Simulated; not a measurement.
Reaction (substitution at a C–B bond): `C=C([BH][AlH2])OC` + NH₃ → `C=C(N)OC` + `[BH2][AlH2]`

Computed with an electronic-structure code on PBE0-D4/def2-TZVP structures; ΔE is electronic, products minus reactants. CCSD(T)/CBS adds triple-zeta CCSD(T) − MP2 to the extrapolated MP2 energy (def2 sets, frozen cores). This one scheme is used for every species. DFT in def2-TZVPP. B3LYP here is the variant with VWN-RPA as its local correlation; programs differ in this. Each species was taken in one conformer, which may not be the lowest.

(1) Is it downhill or uphill in electronic energy at CCSD(T)/CBS, and by how much? (Estimate.)

(2) What do these levels give: PBE-D4, r2SCAN-D4, PBE0-D4, B3LYP-D4, B2PLYP, B3LYP, MP2/def2-TZVPP, SCS-MP2/def2-TZVPP, CCSD/def2-TZVPP, SCS-MP2/def2-QZVPP, HF/CBS(def2), CCSD/CBS(def2)? (An estimate is asked.)

Largest T1 diagnostic among the species: 0.013.

## Answers

(1) The calculation gave: Uphill: ΔE = +0.54 eV.

(2) The calculation gave: PBE-D4 0.58, r2SCAN-D4 0.50, PBE0-D4 0.49, B3LYP-D4 0.50, B2PLYP 0.47, B3LYP 0.44, MP2/def2-TZVPP 0.53, SCS-MP2/def2-TZVPP 0.48, CCSD/def2-TZVPP 0.45, SCS-MP2/def2-QZVPP 0.49, HF/CBS(def2) 0.19, CCSD/CBS(def2) 0.47 eV.

The D4 term adds +0.06 eV with B3LYP and +0.03 eV with PBE0; it sums over pairs of atoms, weighted by their polarisabilities, and B3LYP, whose exchange is more repulsive, gets the larger term. From PBE to PBE0 (25 % exact exchange), in def2-TZVPP and without D4, ΔE moves by −0.09 eV.

Wall-clock times of runs on species here (4 to 14 atoms): PBE0-D4/def2-TZVPP single point (4 runs), 0.46 to 4.7 s each; r2SCAN-D4/def2-TZVPP single point (4 runs), 1.1 to 8 s each; PBE0-D4/def2-TZVP relaxation (4 runs), 2.4 to 72 s each; CCSD(T)/def2-TZVPP single point (4 runs), 1.6 s to 21 min each. They ran on 2 to 4 threads of various AMD EPYC, Arm Neoverse and Intel Xeon processors. The hosts were shared, and the program was a development build.
